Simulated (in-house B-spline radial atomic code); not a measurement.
**Bh⁸⁺: [Ne] 3s2 (3p1/2)1 (3p3/2)4 3d10 4s2 4p6 4d10 4f14 5s1 5p6 5d10 5f14 6s2 6p6 6d1 (with a hole in an inner shell)**

Method: Dirac-Hartree-Fock, average of the jj configuration, Fermi nucleus of rms radius 5.97332 fm. Calculated with a radial B-spline atomic code at the basis-set limit.

Screening seen three ways: the hydrogenic charge with the same mean radius, Z_r = [3n² - l(l+1)]/(2<r>), the one with the same energy, Z_e = n√(-2ε), and Slater's rules. Values are occupation-weighted means over j. An effective charge above Z reflects the relativistic contraction of the inner shells.

```tsv
shell	electrons	ε (eV)	<r> (bohr)	Z_r	Z_e	Slater
1s	2	-170620	0.01069	140.25	111.98	106.70
2s	2	-34356	0.04389	136.69	100.50	102.85
2p	6	-27724	0.04288	116.60	90.28	102.85
3s	2	-9323	0.1154	117.01	78.53	96.10
3p	5	-7231.4	0.1249	100.12	69.16	96.10
3d	10	-5875.1	0.1141	92.00	62.34	86.85
4s	2	-2752.4	0.2474	97.03	56.89	80.10
4p	6	-2136.8	0.2694	85.38	50.13	80.10
4d	10	-1530.2	0.281	74.75	42.42	68.85
4f	14	-1007.6	0.2673	67.34	34.42	57.45
5s	1	-793.42	0.4965	75.53	38.18	50.70
5p	6	-579.3	0.5578	65.43	32.63	50.70
5d	10	-363.16	0.6368	54.18	25.83	37.85
6s	2	-227.21	1.019	53.01	24.52	19.20
5f	14	-171.54	0.7665	41.09	17.75	26.45
6p	6	-164.82	1.203	44.04	20.88	19.20
6d	1	-106.59	1.536	33.20	16.79	9.00
```

The least bound orbital is 6d5/2 at -105.3 eV, and it is also the most diffuse (<r> = 1.559 bohr). The part-filled 3p shell lies below the filled 6p shell in orbital energy.

For the 1s electron the small component carries 18.3 % of the norm, the zero-frequency Breit interaction raises the level by 871.7 eV, self-energy by 672.9 eV, and vacuum polarisation lowers it by 215.9 eV.

Time and hardware: the run behind this took 1.3 s on one thread (processor not recorded).
